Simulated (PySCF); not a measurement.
Isomers of C5H14Ge, from PySCF, PBE0-D3(BJ)/def2-SVP geometry optimisation, gas phase. One conformer each, no zero-point energy, no frequencies.

Task: Which isomer lies lowest at this level?
A. `[H][Ge]([H])([CH3])[C](C)(C)C` (GeH2Me(tBu)): A = 3288, B = 1613, C = 1458 MHz, dipole 0.71 D
B. GeEtMe3, `C[CH2][Ge]([CH3])([CH3])[CH3]`: A = 2828, B = 1716, C = 1714 MHz, dipole 0.06 D
C. GeH2Me(nBu) (`[CH2]([GeH2][CH3])CCC`): A = 6272, B = 817.1, C = 766.6 MHz, dipole 0.76 D

Result: B. That is GeEtMe3 (`C[CH2][Ge]([CH3])([CH3])[CH3]`), 11.3 kcal/mol below the next.

```csv
SMILES,mapped SMILES,E (Eh),relative (kcal/mol),relative (kJ/mol),dipole (D)
C[CH2][Ge]([CH3])([CH3])[CH3],–,-2275.08804,0.0,0.0,0.06
[H][Ge]([H])([CH3])[C](C)(C)C,–,-2275.07004,11.3,47.2,0.71
[H][Ge]([H])([CH3])[CH2]CCC,–,-2275.06939,11.7,48.9,0.76
```

Time and hardware: 3 timed runs behind this (PBE0-D3(BJ)/def2-SVP geometry optimisation; inputs of 20 atoms) took 96 s to 3.7 min of wall time each, on one thread of various AMD EPYC and Intel Xeon processors. The hosts were shared, so the times are rough.
